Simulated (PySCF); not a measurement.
Ga(H)(F)(Et) (C₂H₆FGa), SMILES [F][GaH][CH2]C. Atoms are numbered in the order given.

```xyz
10

Ga    -0.3218    -0.4715     0.0000
H     -1.8703    -0.7785     0.0000
F      0.6632    -1.9580     0.0000
C      0.7339     1.1989     0.0000
C     -0.0760     2.4996     0.0000
H      1.4062     1.1339    -0.8834
H      1.4062     1.1339     0.8834
H     -0.7321     2.5821     0.8910
H     -0.7321     2.5821    -0.8910
H      0.5832     3.3935     0.0000
```

Geometry optimised at PBE-D3(BJ)/def2-SVP. The structure was generated by enumeration; whether it is a known compound was not checked. The values are those of a single conformer.

Calculation: CAM-B3LYP/def2-TZVP in PySCF.

Atomic charges (e):

```tsv
atom	IAO	Mulliken	Löwdin	meta-Löwdin
Ga1	…	0.56	0.37	0.76
H2	-0.15	-0.07	-0.09	-0.08
F3	…	-0.41	-0.16	-0.52
C4	-0.55	-0.36	-0.44	-0.41
C5	…	-0.35	-0.34	-0.31
H6	0.15	0.13	0.15	0.12
H7	0.15	0.13	0.15	0.12
H8	0.13	0.12	0.12	0.10
H9	0.13	0.12	0.12	0.10
H10	0.14	0.13	0.12	0.11
```

**Question.** Some entries are withheld; supply them. (Estimate from the structure and the level; the computed values follow.)

**Answer.** 
- Ga1, IAO: 0.94
- F3, IAO: -0.55
- C5, IAO: -0.39
